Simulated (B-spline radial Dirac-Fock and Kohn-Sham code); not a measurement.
In the model described below, an N7 (4f7/2) vacancy in californium as Cf³⁺ in the configuration [Rn] 5f9, lives for 0.93 fs, which corresponds to a natural width of 0.706 eV. Out of 1000 such holes, about 0.28 decay by emitting a photon and the rest by ordinary Auger emission. The strongest X-ray line is N7-O5 at 394.6 eV, with 100 % of the radiative rate. The strongest electron group is N7-O3O5 near 80 eV, with 18 % of the non-radiative rate.

The computed values come from a radial B-spline solver: independent-particle radiative and Coulomb Auger rates from relativistic LDA hole-state orbitals, with Dirac-Fock energies.
